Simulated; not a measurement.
Reactions of `CBCl`.

Computed with an electronic-structure code on PBE0-D4/def2-TZVP structures; ΔE is electronic, products minus reactants. CCSD(T)/CBS adds triple-zeta CCSD(T) − MP2 to the extrapolated MP2 energy (def2 sets, frozen cores). This one scheme is used for every species. DFT in def2-TZVPP. For Se outer-core shells are correlated without core-valence functions, which leaves a few kJ/mol of doubt a bond. Scalar relativity is left out up to krypton. One conformer a species, not always the lowest.

```tsv
reaction	CCSD(T)/CBS(def2) (eV)
`CBCl` + H–F → `CBF` + HCl	-0.47
`CBCl` + `NCF` → `CBNCF` + HCl	?
`CBCl` + `ClB[SeH]` → `C[Se]BCl` + `BCl`	?
`CBCl` + `BNC` → `BN(C)BC` + HCl	0.05
`CBCl` + `N=C=O` → `O=C=NBCl` + CH₄	-1.05
`CBCl` + CH₃NH₂ → `CNBCl` + CH₄	-1.48
`CBCl` + ethanol → `CCOBCl` + CH₄	-1.48
`CBCl` + `[SiH3][SeH]` → `[SiH3][Se]BCl` + CH₄	?
`CBCl` + ethylene → `C=CBCl` + CH₄	-0.25
`CBCl` + `NC(O)(F)F` → `COC(N)(F)F` + `BCl`	1.04
```

(1) Fill in the missing values. (Estimate.)

Largest T1 diagnostic: 0.018, for `N=C=O`.

Answers

(1) The program gave: `CBCl` + `NCF` → `CBNCF` + HCl: -0.34 eV; `CBCl` + `ClB[SeH]` → `C[Se]BCl` + `BCl`: +0.58 eV; `CBCl` + `[SiH3][SeH]` → `[SiH3][Se]BCl` + CH₄: -0.73 eV.

Wall-clock times of runs on species here (2 to 14 atoms): PBE0-D4/def2-TZVPP single point (24 runs), 0.15 to 3.5 s each; PBE0-D4/def2-TZVP vibrational analysis (20 runs), 1.2 s to 2 min each. They ran on 2 to 4 threads of various AMD EPYC, Arm Neoverse and Intel Xeon processors (where recorded). Some hosts were shared, and the program was a development build.
